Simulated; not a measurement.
Kinetic energies: the exact non-interacting value of the Kohn-Sham orbitals and orbital-free approximations, as 100 (|E| - |E exact|)/|E exact|, negative where the magnitude is too small. Species: S4+ [Ne] 3s2; Rb [Kr] 5s1; Ba [Xe] 6s2. Calculated with a radial shooting solver on a logarithmic mesh with Libxc functionals: non-relativistic Kohn-Sham, PBE, spin-polarised, spherical densities, point nucleus. Every spin shell is full or empty, so the densities are truly spherical. Functionals are evaluated on that one density, not self-consistently.

| functional | S4+ | Rb | Ba |
|---|---|---|---|
| exact (hartree) | 393.280 | 2938.12 | 7883.04 |
| Thomas-Fermi | -7.33 | -5.81 | -5.15 |
| von Weizsacker | -38.33 | -54.08 | -59.95 |
| TF + vW | +54.34 | +40.11 | +34.90 |
| TF + vW/9 | -0.47 | -0.71 | -0.70 |
| TF + vW/5 | +5.01 | +3.37 | +2.86 |
| LC94 | +0.21 | +0.05 | +0.04 |
| Perdew 92 | -0.46 | -0.70 | -0.69 |
| Pearson | -1.58 | -1.04 | -0.92 |
| LKT | +31.28 | +21.55 | +18.34 |
| PG1 | +25.39 | +17.02 | +14.37 |

Run times: 3 timed runs behind this took 0.17 to 0.36 s of wall time each, on one thread (processor not recorded).
